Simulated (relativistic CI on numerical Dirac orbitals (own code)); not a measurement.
## Radial parameters of Ac XXIII

Calculated at this level of theory: Dirac-Coulomb-Breit CI, separate exchange-only KLI orbitals for each configuration, model QED, unscaled Slater integrals (own radial code, finite nucleus).

Slater integrals F^k, G^k are unscaled and averaged over j, outside the closed core [Kr] 4d10; ζ comes from projecting the Hamiltonian with its Breit term on Σ l·s of the shell.

- 4f14.5s2.5p5: ζ(5p) = 278040 cm⁻¹; <r>(5p) = 0.7344, <r^2>(5p) = 0.6026 (bohr units).
- 4f14.5s2.5p4.5d: F^2(5p,5p) = 144200, ζ(5p) = 278900, F^2(5p,5d) = 134300, G^1(5p,5d) = 166850, G^3(5p,5d) = 106630, ζ(5d) = 29108 cm⁻¹; <r>(5p) = 0.7338, <r^2>(5p) = 0.6017, <r>(5d) = 0.8104, <r^2>(5d) = 0.7368 (bohr units).
- 4f14.5s.5p5.5d: G^1(5s,5p) = 185770, ζ(5p) = 277930, G^2(5s,5d) = 123110, F^2(5p,5d) = 134350, G^1(5p,5d) = 166920, G^3(5p,5d) = 106660, ζ(5d) = 29087 cm⁻¹; <r>(5s) = 0.6752, <r^2>(5s) = 0.5077, <r>(5p) = 0.7334, <r^2>(5p) = 0.6012, <r>(5d) = 0.8101, <r^2>(5d) = 0.7362 (bohr units).

In this model ζ of a weakly bound d, f or g electron outside closed shells comes out too small, for d by up to a factor of two or three and at times with the wrong sign; that of an outer p electron is too small as well.

Averages of the first 10 configurations, taken without configuration mixing, which lowers the lowest level and can move excited configurations by several eV; other configurations of the list can lie among them:

```
  Configuration  Parity  States  Average energy above the lowest level (eV)
   4f14.5s2.5p5     odd       6                                        18.1
    4f14.5s.5p6    even       2                                       120.2
4f14.5s2.5p4.5d    even     150                                       134.3
 4f14.5s.5p5.5d     odd     120                                       233.8
4f14.5s2.5p4.5f     odd     210                                       253.3
   4f13.5s2.5p6     odd      14                                       191.7
 4f14.5s.5p5.5f    even     168                                       353.2
4f14.5s2.5p4.5g    even     270                                       350.6
4f14.5s2.5p4.6s    even      30                                       248.5
    4f14.5p6.5d    even      10                                       339.7
```

The run behind this took 1.8 s (wall time) on one thread of Arm Neoverse V2. The host was shared, so the time is rough.
